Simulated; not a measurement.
The gradient vanishes at this geometry of TaF5.

```xyz
6

Ta     0.0000     0.0000     0.0000
F      1.9310     0.0000     0.0000
F      0.5967     1.8366     0.0000
F     -1.5622     1.1350     0.0000
F     -1.5622    -1.1350     0.0000
F      0.5967    -1.8366     0.0000
```
Charge 0, spin multiplicity 1.

**Question.** Is this stationary point a minimum or a saddle point for PBE/def2-TZVP with def2 ECPs, restricted as run? Give the evidence from the Hessian.

**Answer.** Saddle of order 2, 257i, 257i cm⁻¹. Harmonic wavenumbers (cm⁻¹): 257i, 257i, 108, 327, 327, 446 (the lowest ones). The lowest imaginary mode moves mainly F2, F3, F6. Stepping along it and relaxing lowers the energy by 111.1 kcal/mol: the bonds are kept, in a shape that is square pyramidal (that point against this one: F–Ta 1.85/1.88 against 1.93 Å; sorted bond angles differing by up to 38°), and the point group is then C4v (first-order saddle, 70i cm⁻¹). Further pushes lead 1.95 kcal/mol lower still, to a minimum (same bonds, trigonal bipyramidal; D3h). Spin–orbit coupling is left out, which matters for heavy atoms.
